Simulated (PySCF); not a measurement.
Here is a job for PySCF.
```python
from pyscf import gto, scf, dft, tdscf

mol = gto.Mole()
mol.atom = '''
    N     1.15005346    0.18768909    0.03795653
    C    -0.00449586   -0.40406057    0.15376625
    N    -1.14643753    0.13728913   -0.16162779
    H     1.23217630    1.13435935   -0.31547988
    H     2.00843803   -0.27875558    0.29774756
    H    -0.01579806   -1.41983457    0.54032156
    H    -1.20752873    1.08081633   -0.52751070
    H    -2.01562392   -0.36706970   -0.05197716
'''
mol.basis = 'cc-pvdz'
mol.charge = 1
mol.verbose = 4
mol.build()

mf = dft.RKS(mol)
mf.xc = 'camb3lyp'
mf.kernel()
td = mf.TDA()
td.nstates = 5
td.kernel()
td.analyze()
```

**Question.** What does this run give for the lowest excitation energy found, nuclear repulsion energy, HOMO-LUMO gap, excitation energies found, HOMO energy, number of basis functions?

**Answer.** 
```yaml
lowest_excitation_energy_found: 8.50 eV
nuclear_repulsion_energy: 80.0540 Eh
HOMO-LUMO gap: 10.94 eV
excitation_energies_found: 8.50, 8.83, 9.26, 9.89, 10.35 eV
HOMO energy: -15.60 eV
number_of_basis_functions: 67
```

**Question.** Roughly what does it cost on one core?

**Answer.** around 60 core-seconds (rough).
